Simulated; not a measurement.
An input meant for MoO2(NH2)2 (MoN2O2H4) (charge 0, singlet).

```yaml
crystal:
  periodic: [false, false, false]
  atoms:
    - {symbol: Mo, position_ang: [0.322845, 0.000522, 0.222570]}
    - {symbol: O, position_ang: [0.337218, 0.002413, 1.436031]}
    - {symbol: O, position_ang: [1.253296, -0.000330, -0.167436]}
    - {symbol: N, position_ang: [-0.214984, 0.955085, -0.175210]}
    - {symbol: H, position_ang: [-0.072907, 1.458058, -0.775129]}
    - {symbol: H, position_ang: [-0.644729, 1.459635, 0.192117]}
    - {symbol: N, position_ang: [-0.250810, -0.955678, -0.170749]}
    - {symbol: H, position_ang: [-0.751942, -1.250623, 0.198082]}
    - {symbol: H, position_ang: [-0.085240, -1.252240, -0.659535]}
basis:
  gaussian: {orbitals: def2-SVP, nuclear_model: gaussian}
hamiltonian: {xc: {name: B3LYP}, dispersion: d3bjatm}
scf: {omitted_lower_state_checks: [starts]}
```

```sh
$ dft run in.yaml --threads 2 --pin off --events-out ev --progress --plain --max-ram 4352MiB
```

It prints (some lines left out):

```
Functional definition: B3LYP
1199 factors; their error is unknown
mean field evaluation 1: about -8802.5724 eV, gradient 1.4e2 eV
mean field evaluation 2: about -8571.2478 eV, gradient 3.1e2 eV
mean field evaluation 4: about -8837.0306 eV, gradient 2.8e1 eV
mean field evaluation 8: about -8838.3134 eV, gradient 8.4e-1 eV
mean field evaluation 16: about -8838.3312 eV, gradient 1.1e-2 eV
mean field -8838.33117680 eV, -324.8026799112 hartree, gradient 2.4e-5 eV, S^2 0.000000; 0 other end points of the search recorded, 0 dependent functions left out
reference -8838.33139005 eV, -324.8026877480 hartree; 24, 24 occupied and 83, 83 virtual orbitals, 1199 factors
Total energy: -8838.74324124 eV, -324.8178230003 hartree
Checks for a lower state left out: starts
```

In this input the geometry is squeezed to about two thirds of its size. The calculation finished and met its thresholds. The result belongs to that input, not to the species as meant.

In the def2 sets Mo takes a core potential; there is no spin–orbit coupling. B3LYP takes the VWN-RPA correlation.

The run behind this (9 atoms in its input) needed 2.8 s on 2 threads of Arm Neoverse V1. The host was shared with other jobs. The program was a development build.
